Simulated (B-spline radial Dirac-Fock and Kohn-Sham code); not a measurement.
Photoemission from Ra at 10700 eV, detector at θ = 54.7°, φ = 180°

System: atomic radium in the configuration [Rn] 7s2. Level of theory: Dirac-Hartree-Slater photoionisation with a Latter tail; cross sections with all multipoles, angular parameters from the dipole term and its interference with E2; a B-spline atomic structure program. Thresholds are tabulated edges, those marked * orbital energies of the model. For linearly polarised light dσ/dΩ = σ/(4π) [1 + β P₂(cos θ) + (δ + γ cos²θ) sin θ cos φ], with θ from the polarisation vector and φ the angle between the beam and the projection of the electron momentum on the plane normal to the polarisation. The dipole factor is 1 + βP₂ and the non-dipole term is the rest of the bracket. Open shells are filled statistically over j.

```
subshell  threshold (eV)   σ (kb)     β      γ       δ  dipole factor  non-dipole term  dσ/dΩ (kb/sr)
      3s          4822.0     4.43  1.87   0.06  -0.006          1.002           -0.012          0.349
   3p1/2          4490.0     6.18  1.59   0.12   0.000          1.001           -0.032          0.477
   3p3/2          3792.0     10.9  1.71   0.21   0.032          1.001           -0.082          0.799
   3d3/2          3248.0     6.86  1.31   1.17   0.158          1.001           -0.447          0.302
   3d5/2          3105.0     8.74  1.18   1.23   0.171          1.001           -0.475          0.366
      4s          1208.0     1.30  1.88  -0.15  -0.006          1.002           +0.047          0.108
   4p1/2          1058.0     1.59  1.64   0.34  -0.004          1.001           -0.089          0.115
   4p3/2           879.0     2.68  1.76   0.45   0.027          1.002           -0.145          0.183
   4d3/2           636.0     1.49  1.33   1.36   0.135          1.001           -0.481         0.0616
   4d5/2           603.0     1.89  1.16   1.37   0.158          1.001           -0.503         0.0749
   4f5/2           299.0    0.208  0.78   1.67   0.414          1.001           -0.793        0.00343
   4f7/2           299.0    0.250  0.74   1.64   0.432          1.001           -0.801        0.00398
      5s           254.0    0.323  1.88  -0.17  -0.006          1.002           +0.052         0.0271
   5p1/2           200.0    0.359  1.64   0.39  -0.004          1.001           -0.103         0.0257
   5p3/2           153.0    0.589  1.77   0.51   0.026          1.002           -0.160         0.0394
   5d3/2           68.00    0.257  1.33   1.40   0.131          1.001           -0.487         0.0105
   5d5/2           68.00    0.323  1.15   1.39   0.156          1.001           -0.507         0.0127
      6s          38.98*   0.0619  1.88  -0.18  -0.006          1.002           +0.053        0.00519
   6p1/2          24.33*   0.0573  1.64   0.40  -0.004          1.001           -0.106        0.00408
   6p3/2          18.06*   0.0875  1.77   0.52   0.026          1.002           -0.162        0.00584
      7s           4.55*  0.00585  1.88  -0.18  -0.006          1.002           +0.053       0.000491
```

Values without a named source are computed, but for edge energies of neutral atoms, which are taken from tables.
